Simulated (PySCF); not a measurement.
Ga(F)(OH)2(OH2) (FGaH4O3), SMILES O.[OH][Ga]([OH])[F] (of its parts, which are bonded in the computed structure), neutral, multiplicity 1.

The structure is a stationary point at ωB97X-D3(BJ)/def2-SVP. The structure was generated by enumeration; whether it is a known compound was not checked. The values are those of a single conformer.

Level of theory: PBE0/def2-TZVP in PySCF.

Isolated molecule, no solvent.

total energy: -2252.46713 hartree
highest occupied level: -8.66 eV
lowest empty level: -0.51 eV
orbital gap: 8.15 eV
dipole moment: 2.22 D
quadrupole, principal values (traceless, Buckingham form, about the centre of nuclear charge): -12.43, 2.38, 10.04 D·Å
mean static polarisability: 37.3 bohr³ (5.53 Å³)
polarisability, principal values: 32.9, 38.4, 40.7 bohr³
